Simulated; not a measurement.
Program: an electronic-structure code.

input.yaml

```yaml
crystal:
  periodic: [false, false, false]
  atoms:
    - { symbol: W, position_ang: [-0.298166, 0.260148, 0.273025] }
    - { symbol: Cl, position_ang: [0.409115, -0.11906, 2.377681] }
    - { symbol: H, position_ang: [1.243312, -0.258728, -0.288349] }
    - { symbol: F, position_ang: [0.33091, 2.041544, 0.070115] }
    - { symbol: Cl, position_ang: [-2.483008, -0.273267, -0.380214] }
    - { symbol: H, position_ang: [0.05137, -1.360147, -0.280991] }
    - { symbol: H, position_ang: [0.286299, -0.065441, -1.296873] }
basis:
  gaussian: { orbitals: def2-SVP }
hamiltonian:
  xc: pbe
md:
  timestep: 3.0
  n_steps: 25
  ensemble: nvt_langevin
  initial_velocities: maxwell_boltzmann
  seed: 95382
```

Run as:

```bash
$ dft run input.yaml --threads 1 --pin off --max-ram 2048MiB --backend cpu --events-out ev --progress --plain --runs-dir out
```

Problem. Does this input run?

Solution. The program refused the input.

```
Error: invalid value for `md.temperature`: is required — the nvt_* ensembles, npt_langevin and the maxwell_boltzmann velocity draw need a target temperature in K
```

The PBE/def2-SVP dynamics run behind this (7 atoms in its input) lasted 0.03 s of wall time on one thread of Arm Neoverse V1. The host was shared, and the program was a development build.
